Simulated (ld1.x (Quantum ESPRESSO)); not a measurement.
# Building the PAW potential for Ti (Z = 22) (BP86, scalar-relativistic).

Input for ld1.x (Quantum ESPRESSO) 7.5:

```
&input
   title='Ti', zed=22., rel=1, dft='BP', iswitch=3,
   config='[Ar] 3d2 4s1.5 4p0',
   nld=3, rlderiv=2.25, eminld=-7.0, emaxld=5.0, deld=0.02
 /
 &inputp
   pseudotype=3, lpaw=.true., tm=.true., lloc=-1, rcloc=1.25,
   nlcc=.true., new_core_ps=.true., rcore=1.35,
   which_augfun='PSQ', rmatch_augfun_nc=.true.,
   file_pseudopw='Ti.UPF', file_wfcaegen='ae.wfc', file_wfcncgen='nc.wfc', file_beta='beta', file_chi='chi', file_wfcusgen='us.wfc'
 /
6
3S  1  0   2.00   0.00  1.35  1.40  0.0
4S  2  0   1.50   0.00  1.35  1.40  0.0
3P  2  1   6.00   0.00  1.50  2.05  0.0
4P  3  1   0.00   0.00  1.50  2.05  0.0
3D  3  2   2.00   0.00  1.20  1.55  0.0
3D  3  2   0.00   2.30  1.20  1.55  0.0
 &test
   configts(1)='3s2 3p6 3d2 4s1.5 4p0'
 /
```

Command:

```bash
ld1.x < Ti.in > Ti.out
```

Resulting log (shortened: banner, matrices, multipoles, cross overlaps and the repeated all-electron block are left out):

```
Program LD1 v.7.5
     --------------------------- All-electron run ----------------------------

     Ti
     scalar relativistic calculation

     atomic number is 22.00
     dft =BP   lsd =0 sic =0 latt =0  beta=0.20 tr2=1.0E-14
     Exchange-correlation= BP
                           (   1   1   1   1   0   0   0)
     mesh =1177 r(mesh) = 100.37945 a.u. xmin = -7.00 dx = 0.01250
     1 Ry =  13.60569312 eV, c = 137.03599908

     n l     nl                  e(Ry)          e(Ha)          e(eV)
     1 0     1S 1( 2.00)      -358.2664      -179.1332     -4874.4633
     2 0     2S 1( 2.00)       -39.7427       -19.8714      -540.7274
     2 1     2P 1( 6.00)       -32.9288       -16.4644      -448.0186
     3 0     3S 1( 2.00)        -4.8646        -2.4323       -66.1857
     3 1     3P 1( 6.00)        -3.1182        -1.5591       -42.4254
     3 2     3D 1( 2.00)        -0.5727        -0.2864        -7.7926
     4 0     4S 1( 1.50)        -0.5505        -0.2752        -7.4894
     4 1     4P 1( 0.00)        -0.2976        -0.1488        -4.0488

     final scf error:  1.1E-15 reached in  31 iterations

     Etot =   -1707.592730 Ry,    -853.796365 Ha,  -23232.982665 eV

     Ekin =    1721.966038 Ry,     860.983019 Ha,   23428.541478 eV
     Encl =   -4053.520246 Ry,   -2026.760123 Ha,  -55150.952538 eV
     Eh   =     708.336335 Ry,     354.168167 Ha,    9637.406796 eV
     Exc  =     -84.374856 Ry,     -42.187428 Ha,   -1147.978401 eV

     normalization and overlap integrals

     s(1S/1S) =  1.000000  <r> =   0.0696  <r2> =    0.0065  r(max) =   0.0455
     s(2S/2S) =  1.000000  <r> =   0.3249  <r2> =    0.1248  r(max) =   0.2682
     s(2P/2P) =  1.000000  <r> =   0.2899  <r2> =    0.1037  r(max) =   0.2196
     s(3S/3S) =  1.000000  <r> =   1.0071  <r2> =    1.1705  r(max) =   0.8685
     s(3P/3P) =  1.000000  <r> =   1.0863  <r2> =    1.3917  r(max) =   0.9016
     s(3D/3D) =  1.000000  <r> =   1.5688  <r2> =    3.2877  r(max) =   0.9841
     s(4S/4S) =  1.000000  <r> =   3.3171  <r2> =   12.5641  r(max) =   2.8122
     s(4P/4P) =  1.000000  <r> =   4.2141  <r2> =   20.4521  r(max) =   3.5217

     ------------------------ End of All-electron run ------------------------

     --------------------- Generating PAW atomic setup --------------------

      Generating local potential from pseudized AE potential:
      Matching radius rcloc =   1.2500

      Local pseudo, rcloc= 1.264 Estimated cut-off energy=    15.27 Ry

      Computing core charge for nlcc:

       r > 1.36 : true rho core
      Core charge pseudized with two Bessel functions
      Integrated core pseudo-charge :   0.02
      Wfc-us  3S rcutus= 1.396  Estimated cut-off energy=    26.53 Ry
      Wfc-us  4S rcutus= 1.396  Estimated cut-off energy=    49.67 Ry
      Wfc-us  3P rcutus= 2.032  Estimated cut-off energy=    20.81 Ry
      Wfc-us  4P rcutus= 2.032  Estimated cut-off energy=    39.59 Ry
      Wfc-us  3D rcutus= 1.543  Estimated cut-off energy=    47.79 Ry
      Wfc-us  3D rcutus= 1.543  Estimated cut-off energy=    82.21 Ry

     Required augmentation: PSQ   radius:    2.050000

     Q pseudized with Bessel functions
     Expected ecutrho=     288.0631 due to l1=  2   l2=  2

     Estimated PAW energy = -183.675585 Ryd

     ------------------- End of pseudopotential generation -------------------

     Computing logarithmic derivative in   2.25969
     Message from routine run_pseudo:
     Warning: convergence not achieved
     Computing logarithmic derivative in   2.25969
     Computing the partial wave expansion
     R is outside the sphere for l=    0 j= 0.00
     R is outside the sphere for l=    0 j= 0.00
     R is outside the sphere for l=    1 j= 0.00
     R is outside the sphere for l=    1 j= 0.00
     R is outside the sphere for l=    2 j= 0.00
     R is outside the sphere for l=    2 j= 0.00

     ---------------------- Testing the pseudopotential ----------------------

     Ti
     scalar relativistic calculation

     atomic number is 22.00   valence charge is 12.00
     dft = SLA  PZ   B88  P86   lsd =0 sic =0 latt =0  beta=0.20 tr2=1.0E-14
     mesh =1177 r(mesh) = 100.37945 xmin = -7.00 dx = 0.01250

     n l     nl             e AE (Ry)        e PS (Ry)    De AE-PS (Ry)
     1 0     3S   1( 2.00)       -4.86456       -4.86453       -0.00003
     2 1     3P   1( 6.00)       -3.11821       -3.11818       -0.00002
     3 2     3D   1( 2.00)       -0.57275       -0.57273       -0.00001
     2 0     4S   1( 1.50)       -0.55046       -0.55046       -0.00001
     3 1     4P   1( 0.00)       -0.29758       -0.29758       -0.00000

     eps = 2.7E-13  iter =201

     Etot =   -1707.592730 Ry,    -853.796365 Ha,  -23232.982665 eV
     Etotps =  -183.675574 Ry,     -91.837787 Ha,   -2499.033491 eV

     Ekin =     136.904767 Ry,      68.452384 Ha,    1862.684251 eV
     Encl =    -326.273565 Ry,    -163.136782 Ha,   -4439.177997 eV
     Ehrt =      90.068158 Ry,      45.034079 Ha,    1225.439712 eV
     Ecxc =     -84.374934 Ry,     -42.187467 Ha,   -1147.979458 eV
     (Ecc =      -0.011436 Ry,      -0.005718 Ha,      -0.155600 eV)

     ---------------------- End of pseudopotential test ----------------------
```

The ghost test of this file was not conclusive. Its overlap operator is not positive definite in a basis up to 400 Ry (lowest eigenvalue p -1.53), so the file is unfit for use: the generalised eigenproblem breaks down once the basis is large enough, and its test numbers describe a broken file.

Generation and configuration tests took about 11 s on one core of a shared server CPU.
